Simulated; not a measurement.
Values are calculated unless marked as measured or tabulated.
Species: Ca. Configuration: [Ar] 4s2.

Level of theory: Dirac Kohn-Sham, PBE, spin-unpolarised, spherical densities, point nucleus (a radial shooting solver on a logarithmic mesh with Libxc functionals).

Energy parts (hartree):
part                       energy
total                  -680.32968
kinetic                 685.67728
electron-nucleus      -1616.54005
Hartree                 286.52719
exchange-correlation    -35.99411

Orbitals (lengths in bohr, moments of r in powers of bohr; <r^-3> diverges for s and p1/2):
orbital  occ.  eigenvalue (hartree)      <r>     <r^2>  <r^-3>  small-component weight
1s1/2       2             -145.1174  0.07684  0.007943       -                5.11e-03
2s1/2       2             -15.22504   0.3642    0.1571       -                8.57e-04
2p1/2       2             -12.38896   0.3261    0.1317       -                8.35e-04
2p3/2       4             -12.25347   0.3286    0.1336   184.3                8.28e-04
3s1/2       2              -1.73039    1.156     1.543       -                1.65e-04
3p1/2       2              -1.03856    1.266     1.892       -                1.38e-04
3p3/2       4              -1.02446    1.274     1.916   19.30                1.37e-04
4s1/2       2              -0.13841    4.020     18.55       -                1.65e-05

The highest occupied level is 4s1/2 at -3.766 eV. The density falls to 0.001 e/bohr^3 at r = 5.08 bohr. For comparison, the ionisation energy in NIST's Atomic Spectra Database is 6.113 eV (measured). In exact Kohn-Sham theory the highest level is minus the ionisation energy, but local and semilocal functionals leave it too shallow, through self-interaction and a potential that decays too fast; potentials with the right tail come closer. Summed over all electrons, <r^2> = 52.76 bohr^2, which gives a Langevin (diamagnetic) susceptibility term of -41.8 x 10^-6 cm^3/mol.

The calculation behind this took 0.07 s of wall time on one thread (processor not recorded).
